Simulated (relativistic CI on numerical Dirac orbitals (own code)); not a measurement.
## Calculated levels, Sg LXXVII

Method of calculation: Dirac-Coulomb-Breit CI, orbitals from a KLI potential per configuration, model QED (radiative potential, 1s self-energy scaled to tabulated hydrogen-like ionisation energies), unscaled Slater integrals (own radial code, finite nucleus).

Configurations in the expansion (outside the closed core [Ar]): 3d¹⁰4s², 3d¹⁰4s4p, 3d¹⁰4p², 3d¹⁰4s4d, 3d¹⁰4s4f, 3d¹⁰4d², 3d¹⁰4p4d, 3d¹⁰4f², 3d¹⁰4p4f, 3d¹⁰4d4f, 3d¹⁰4s5s, 3d¹⁰4s5p, 3d¹⁰4s5d, 3d¹⁰4s5f, 3d¹⁰4s5g, 3d¹⁰4s6s, 3d¹⁰4s6p, 3d⁹4s²4p, 3d¹⁰4s6d, 3d¹⁰4s6f, 3d¹⁰4s7s, 3d⁹4s²4d, 3d⁹4s²4f, 3d⁹4s²5s, 3d⁹4s²5p, 3d⁹4s²5d. Double excitations out of closed p, d and f shells are left out; levels of such configurations are missing from the list, as are those of other unlisted configurations, and high levels can miss mixing partners. These lack a partner that the ground configuration has and come out too high: 3d⁹4s²4p, 3d⁹4s²4d, 3d⁹4s²4f, 3d⁹4s²5s, 3d⁹4s²5p.

```
No.  Configuration  Term  J  E (10³ cm⁻¹)    %  Landé g  Lifetime (s)
  1        3d¹⁰4s²    ¹S  0           0.0  100                       
  2       3d¹⁰4s4p   ³P°  0        1376.8  100                       
  3       3d¹⁰4s4p   ³P°  1        1490.2   69    1.327      1.66e-11
  4        3d¹⁰4p²    ³P  0        3120.9   67               3.20e-12
  5       3d¹⁰4s4p   ³P°  2        7064.9  100    1.486      5.18e-10
  6       3d¹⁰4s4p   ¹P°  1        7285.8   69    1.143      5.27e-14
  7        3d¹⁰4p²    ³P  1        8706.6  100    1.489      6.95e-14
  8        3d¹⁰4p²    ¹D  2        8721.9   63    1.147      1.21e-13
  9       3d¹⁰4s4d    ³D  1        9302.3  100    0.487      5.79e-14
 10       3d¹⁰4s4d    ³D  2        9378.6   67    1.104      4.39e-14
 11       3d¹⁰4s4d    ³D  3       10370.7  100    1.320      5.94e-13
 12       3d¹⁰4s4d    ¹D  2       10484.3   67    1.046      4.45e-13
 13       3d¹⁰4p4d   ³F°  2       10748.4   75    0.749      5.56e-12
 14       3d¹⁰4p4d   ³D°  1       10994.0   51    0.819      4.38e-14
 15       3d¹⁰4p4d   ³P°  2       11953.3   48    1.276      5.56e-13
 16       3d¹⁰4p4d   ³F°  3       11963.7   47    1.097      6.80e-13
 17       3d¹⁰4s4f   ³F°  2       12633.6  100    0.656      7.64e-13
 18       3d¹⁰4s4f   ³F°  3       12655.5   68    1.044      9.45e-13
 19       3d¹⁰4s4f   ³F°  4       12965.4  100    1.238      1.75e-12
 20       3d¹⁰4s4f   ¹F°  3       13035.0   67    1.019      1.44e-12
 21       3d¹⁰4p4f    ³G  3       14145.0   73    0.812      7.45e-13
 22       3d¹⁰4p4f    ³F  2       14227.4   43    0.897      3.86e-13
 23        3d¹⁰4p²    ³P  2       14428.3   62    1.293      3.70e-14
 24       3d¹⁰4p4f    ³D  3       14530.0   54    1.190      1.32e-12
 25        3d¹⁰4p²    ¹S  0       14536.7   67               3.66e-14
 26       3d¹⁰4p4f    ³G  4       14544.8   42    1.073      1.66e-12
 27       3d¹⁰4p4d   ³D°  2       16533.8   52    1.041      3.24e-14
 28       3d¹⁰4p4d   ³P°  0       16577.1  100               3.26e-14
 29       3d¹⁰4p4d   ³P°  1       16594.2   57    1.080      3.25e-14
 30       3d¹⁰4p4d   ³F°  3       16602.0   51    1.069      3.26e-14
 31       3d¹⁰4p4d   ³F°  4       17506.9  100    1.238      7.27e-14
 32       3d¹⁰4p4d   ³P°  2       17590.4   44    1.215      6.59e-14
 33       3d¹⁰4p4d   ³D°  3       17732.6   66    1.209      6.00e-14
 34       3d¹⁰4p4d   ¹P°  1       17783.6   63    1.065      6.25e-14
 35        3d¹⁰4d²    ³F  2       18704.2   70    0.775      2.97e-14
 36        3d¹⁰4d²    ³P  0       18836.2   64               3.00e-14
 37        3d¹⁰4d²    ³F  3       19707.3   72    1.050      6.02e-14
 38        3d¹⁰4d²    ¹G  4       19709.3   49    1.028      6.50e-14
 39        3d¹⁰4d²    ³P  2       19771.1   36    1.076      5.75e-14
 40        3d¹⁰4d²    ³P  1       19832.6  100    1.489      5.37e-14
 41       3d¹⁰4p4f    ³F  3       19860.9   32    0.995      6.04e-14
 42       3d¹⁰4p4f    ³D  2       19901.3   37    0.972      6.06e-14
 43       3d¹⁰4p4f    ³D  1       19909.6  100    0.489      6.38e-14
 44       3d¹⁰4p4f    ³G  4       19991.7   37    1.075      6.10e-14
 45       3d¹⁰4p4f    ³G  5       20176.5  100    1.188      7.38e-14
```

Energies count from the lowest computed level; ° marks odd parity; lifetimes are radiative, by E1, M1, E2, M2, E3 decay to levels of this space only; some are left blank where a channel outside the calculation adds to the decay or the decay crosses a small, uncertain gap.

The mean weight of the leading LS term, summed over parents, in these 45 levels is 69 %, and that of the leading jj configuration (from the same eigenvectors) 95 %, so jj coupling describes them better and the LS labels are nominal.

At this charge energies of transitions that change n are usually good to better than 1 %, and those within a shell (Δn = 0) to a few per cent.

LS names give the leading component of a level, which can be under half, so a name can repeat, a term be missing and a line seem to break the LS rules.

The run behind this took 1.4 s (wall time) on one thread of Intel Xeon 6975P-C (Granite Rapids). The host was shared with other jobs.
